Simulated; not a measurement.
The numbers below are computed, except where a source is named.
All-electron atom: At63+ in [Ar] 3d4. Level of theory: scalar-relativistic Kohn-Sham, BLYP, spin-polarised, spherical densities, finite nucleus; open shells are filled with parallel spins first (spin-orbit coupling, left out, can overturn this in heavy ions); Fermi nuclear charge, rms radius 5.5391 fm (a radial shooting solver on a logarithmic mesh with Libxc functionals).

Normalised radial functions P(r) = r R(r), r in bohr:

r,3s down
0.001703,0.6683
0.002422,0.8157
0.003444,0.9599
0.004897,1.0669
0.006963,1.0783
0.009901,0.9105
0.01408,0.4737
0.02002,-0.2620
0.02824,-1.1221
0.04015,-1.6912
0.05709,-1.2768
0.08118,0.3848
0.1154,2.3192
0.1641,2.7978
0.2334,1.5952
0.3318,0.4001
0.4718,0.0347
0.6709,0.0007
0.954,0.0000

3s down: eigenvalue -8271.1 eV, 2 radial nodes at r = 0.0179, 0.0759 bohr, <r> = 0.159 bohr, 90 % of the charge inside 0.232 bohr.

Timing: the calculation behind this took 0.14 s on one thread (processor not recorded).
